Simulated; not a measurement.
Consider the formal exchange of groups at the Si–As bond: `O[AsH][SiH3]` + `NCOC=O` → `O=COC[SiH3]` + `N[AsH]O`.

Gas-phase electronic energies from the program, PBE0-D4/def2-TZVP geometries. CCSD(T)/CBS adds triple-zeta CCSD(T) − MP2 to the extrapolated MP2 energy (def2 sets, frozen cores). DFT in def2-TZVPP. B3LYP here is the variant with VWN-RPA as its local correlation; programs differ in this. For As outer-core shells are correlated without core-valence functions, which leaves a few kJ/mol of doubt a bond. Scalar relativity is left out up to krypton. One conformer a species, not always the lowest.

```tsv
level	ΔE (kJ/mol)	difference from CCSD(T)/CBS
r2SCAN-D4	-0.4	5.5
B3LYP-D4	-3.0	2.9
B2PLYP	-5.5	0.4
r2SCAN	-0.1	5.8
B3LYP	-1.0	4.9
SCS-MP2/def2-TZVPP	-10.7	-4.8
SCS-MP2/def2-QZVPP	-11.4	-5.5
HF/CBS(def2)	-0.5	5.4
MP2/CBS(def2)	-10.6	-4.7
CCSD/CBS(def2)	-4.6	1.3
CCSD(T)/CBS	-5.9	0
```

Largest T1 diagnostic among the species: 0.015.

In def2-TZVPP, CCSD(T) changes the Hartree–Fock value by −7.1 kJ/mol (the triples alone add −1.3 kJ/mol) and MP2 changes it by −11.8 kJ/mol.

CCSD(T)/CBS has its own doubt, a few kJ/mol and more with outer-core shells, so smaller differences from it don't rank the levels.

Wall-clock times of runs on species here (7 to 11 atoms): PBE0-D4/def2-TZVPP single point (4 runs), 1 to 3.5 s each; PBE0-D4/def2-TZVP vibrational analysis (3 runs), 77 s to 1.9 min each. They ran on 2 to 4 threads of various AMD EPYC and Arm Neoverse processors. The hosts were shared, so the times are rough. The program was a development build.
